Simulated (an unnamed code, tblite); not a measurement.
Two members of one family (Series [CuX4]-), computed with the unnamed code in the gas phase. The two geometries come from different levels. Singlets are spin-restricted. Levels of anions in sets without diffuse functions are rough. Names give formal oxidation states. A dash marks a value that wasn't run or was left out as unsound. The structures are stationary points that may keep the symmetry of their start. Remarks come from the PBE and PBE0 runs and from stability tests at other levels; not every state was tested. A HOMO above zero means that the electron is unbound at that level and held by the basis, or that self-interaction error raises the level; the energy of removing that electron tells which. HOMO above LUMO (over both spins in singlets and doublets, within one spin in higher multiplets; at PBE or PBE0), or a gap under 0.15 eV within one spin, warns that the state may not be the lowest or that an electron is smeared out.

First: [Cu(CN)4]- (singlet, charge -1, r2SCAN-D4/def2-SVPD geometry).

```xyz
9

Cu    0.000    0.000    0.000
C    -0.948   -1.237    1.050
N    -1.538   -2.005    1.701
C    -0.263   -1.083   -1.513
N    -0.425   -1.755   -2.453
C     0.947    1.237   -1.050
N     1.534    2.006   -1.704
C     0.265    1.083    1.514
N     0.429    1.754    2.454
```

```
               level  HOMO (eV)  vertical IE (eV)
    PBE-D4/def2-SVPD      -4.38                 –
r2SCAN-D4/def2-TZVPD      -4.72              7.10
      B3LYP-D4/6-31G      -5.20                 –
   PBE0-D4/def2-SVPD      -5.81                 –
  PBE0-D4/def2-TZVPD      -5.80              7.51
```

Metal–donor distances: 4 × C 1.88 Å. The relaxed triplet lies at 1.85 eV (BLYP-D4/def2-TZVPD) to 2.08 eV (PBE0-D4/def2-TZVPD) from the singlet. Remarks: gap within one spin near zero at PBE or PBE0 (neutral doublet).

Second: [CuMe4]- (singlet, charge -1, PBE-D4/def2-SVPD geometry).

```
atom    x (Å)    y (Å)    z (Å)
 Cu1  -0.0001   0.0000   0.0001
  C2   0.7416   0.8782   1.6351
  H3   1.8220   1.1226   1.5653
  H4   0.5784   0.1974   2.4991
  H5   0.1699   1.8120   1.8300
  C6  -1.8138  -0.0291   0.8382
  H7  -2.5023   0.5633   0.1972
  H8  -1.8404   0.3782   1.8706
  H9  -2.1852  -1.0768   0.8518
 C10  -0.7416  -0.8791  -1.6345
 H11  -0.2170  -1.8503  -1.7744
 H12  -0.5128  -0.2437  -2.5175
 H13  -1.8354  -1.0617  -1.5924
 C14   1.8134   0.0300  -0.8384
 H15   2.1409   1.0898  -0.9206
 H16   1.8540  -0.4396  -1.8443
 H17   2.5281  -0.4911  -0.1655
```

Q: What does the change do? Estimate second minus first.

A: 
```tsv
level	Δ HOMO (eV)	Δ vertical IE (eV)
PBE-D4/def2-SVPD	3.89	–
r2SCAN-D4/def2-TZVPD	4.01	-4.02
B3LYP-D4/6-31G	4.54	–
PBE0-D4/def2-SVPD	4.35	–
PBE0-D4/def2-TZVPD	4.29	-4.35
```

Metal–donor distances: 4 × C 2.00 Å. The relaxed triplet lies at 1.66 eV (B3LYP-D4/def2-TZVPD) to 1.81 eV (PBE-D4/def2-TZVPD) from the singlet. Remarks: HOMO above zero (triplet), gap within one spin near zero at PBE or PBE0 (neutral doublet).

Run times: 45 timed runs behind this (inputs of 9 to 17 atoms) needed up to 3 min of wall time each (median 4.1 s), on 1 to 4 threads of Intel Xeon 6975P-C. Among them: B3LYP-D4/6-31G single point in the unnamed code (2 runs, 9 to 17 atoms), 1 to 1.1 s each on 4 threads; PBE0-D4/def2-SVPD single point in the unnamed code (2 runs, 9 to 17 atoms), 2.1 to 2.2 s each on 4 threads; BLYP-D4/def2-TZVPD single point in the unnamed code (2 runs, 9 atoms), 3.8 to 6 s each on 4 threads; B3LYP-D4/def2-TZVPD single point in the unnamed code (2 runs, 17 atoms), 6 to 8.5 s each on 4 threads; r2SCAN-D4/def2-TZVPD single point in the unnamed code (6 runs, 9 to 17 atoms), 3.9 to 35 s each on 4 threads; PBE-D4/def2-SVPD relaxation in the unnamed code (17 atoms), 15 s on 4 threads. Each time covers all that its run computed. The hosts were shared, so the times are rough. The unnamed code was a development build.
